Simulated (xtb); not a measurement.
C2H9AsGa (SMILES [CH3][Ga+]([CH3])<-[AsH3]), charge +1, singlet, geometry from GFN2-xTB (such geometries of metal compounds can be far from the true shape); GFN2-xTB run with xtb.

A correct input:

Here is a job for xtb.
```
$ xtb mol.xyz --gfn 2 --chrg 1 --uhf 0 --json

# file mol.xyz
13

Ga    -0.04340230     1.18500754     0.33471095
C      1.51255834     1.85271423    -0.81223634
H      2.41247072     1.28972089    -0.54343247
H      1.68133260     2.92037409    -0.64426755
H      1.27246195     1.67875269    -1.86625514
C     -1.61706795     1.03438335     1.63220122
H     -2.49486866     0.68134201     1.08112018
H     -1.83316675     2.00608232     2.08589425
H     -1.35949738     0.31148193     2.41327934
As     0.06153064    -1.68230574    -0.47772812
H      0.50917206    -2.76011716     0.44478331
H      0.88650238    -2.20987580    -1.59677057
H     -1.13238911    -2.45949035    -0.90515193
```

It converges to -11.97828 Eh.

Edit:
```diff
 # file mol.xyz
-13
+14
+H     1.68133260    2.92037409   -0.64426755
```

### Question
What happens when this is run?

### Answer
The line of atom 4 was pasted twice. The program stops before any SCF cycle: `-1- Found *very* short distance of  0.000E+00 for H4-H5`.

Edit:
```diff
-H      1.68133260     2.92037409    -0.64426755
+H     1.68133260    2.92037409
```

### Question
Predict the outcome of the edited job.

### Answer
The z coordinate of atom 4 was lost. The program stops before any SCF cycle: `-1- Error: Could not parse coordinates from xyz file`.

Edit:
```diff
-$ xtb mol.xyz --gfn 2 --chrg 1 --uhf 0 --json
+$ xtb mol.xyz --gfn 3 --chrg 1 --uhf 0 --json
```

### Question
Predict the outcome of the edited job.

### Answer
--gfn 3 names no method. The program accepts it and gives the same energy as the correct input, -11.97828 Eh, so here the slip does no harm.

Edit:
```diff
-H      1.68133260     2.92037409    -0.64426755
+H     1,68133260    2.92037409   -0.64426755
```

### Question
What does the program do after this edit?

### Answer
A coordinate of atom 4 has a decimal comma. The run ends without an error, but with the wrong result: -11.94843 Eh against -11.97828 Eh for the correct input (18.73 kcal/mol). Signs: gap 3.33 eV in place of 3.59 eV; gradient norm 0.081 Eh/bohr in place of 0.000 Eh/bohr.
